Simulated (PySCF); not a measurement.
Static response to an electric field

Compound: Mo(C5H4Me)2I2, C12H14I2Mo (singlet state).
Cartesian coordinates in Å at the PBE0-D3(BJ)/def2-SVP level; atoms count from 1:
```
atom  x, y, z in Å
Mo1   -0.0421    0.0017    0.0032
C2     0.3126    0.0532    2.3329
C3     1.5522    0.3737    3.0936
C4    -0.7413    0.9475    1.9389
C5    -1.7900    0.1503    1.4072
C6    -1.3909   -1.2260    1.4452
C7    -0.1170   -1.2711    2.0316
H8     2.4150   -0.1635    2.6726
H9     1.4212    0.0552    4.1410
H10    1.7729    1.4467    3.0725
H11   -0.7504    2.0247    2.0910
H12   -2.7538    0.5258    1.0715
H13   -1.9667   -2.0848    1.1055
H14    0.4694   -2.1698    2.2026
C15    0.2297   -0.0507   -2.3398
C16    1.4480   -0.3341   -3.1479
C17   -0.7799   -0.9748   -1.9017
C18   -1.8327   -0.2067   -1.3353
C19   -1.4780    1.1811   -1.3944
C20   -0.2290    1.2610   -2.0291
H21    2.3066    0.2393   -2.7681
H22    1.2614   -0.0319   -4.1918
H23    1.7092   -1.3980   -3.1273
H24   -0.7595   -2.0530   -2.0450
H25   -2.7715   -0.6098   -0.9628
H26   -2.0673    2.0248   -1.0403
H27    0.3247    2.1755   -2.2242
I28    2.0343    1.9132    0.0931
I29    2.0933   -1.8417   -0.1641
```

Level: PBE0/def2-SVPD (PySCF), static field, nuclei fixed, core orbitals frozen in the response. The polarisability tensor in these axes (au):

```
x   236.31   0.17   0.16
y     0.17 223.45   0.06
z     0.16   0.06 244.16
```

Task: Give the principal values, the mean and the anisotropy Δα = √{½[(α1 − α2)² + (α2 − α3)² + (α1 − α3)²]}.

Result: Principal values 223.45, 236.30 and 244.16 au; mean 234.64 au = 34.77 Å³ = 38.69 × 10⁻⁴⁰ C²·m²/J; Δα = 18.11 au (8 % of the mean).

Task: What is the dipole moment, and where does it point?

Result: (-7.05, -0.13, 0.12) D, 7.05 D in size, pointing from the negative to the positive side. Measured along this direction, the outermost atoms are H8 and H21 at the negative end and H25 and H12 at the positive end.

Task: What molar refraction does this α imply?

Result: Lorentz–Lorenz: R = (4π/3)N_A α = 2.5225 cm³/(mol·Å³) × 34.77 Å³ = 87.7 cm³/mol, in the limit of long wavelengths.

Task: Orientational against electronic polarisability at 298 K (dilute gas, rigid molecules)?

Result: In Gaussian units μ²/3kT = 402.63 Å³ against 34.77 Å³, a ratio of 11.58; the Debye molar polarisation (4π/3)N_A(α + μ²/3kT) is 1103.4 cm³/mol, leaving out the vibrational part.

Task: Find the Langevin capture rate constant for O2+ (31.990 u) meeting this molecule (509.824 u), k = 2.342 × 10⁻⁹ cm³/s × √(α in Å³ / reduced mass in u).

Result: The reduced mass is 30.10 u, so k = 2.52 × 10⁻⁹ cm³/s. The formula leaves out the permanent dipole, which adds to the capture rate.

Geometry: PBE0-D3(BJ)/def2-SVP; no solvent, vibrations or thermal averaging. Atoms past krypton carry effective core potentials; spin–orbit coupling is left out.

Cost: the TDDFT PBE0/def2-SVPD run behind this (29 atoms in its input) took 2.8 min (wall time) on 2 threads of AMD EPYC 9R45, with a peak memory of 4.1 GiB. The host was shared, so the time is rough.
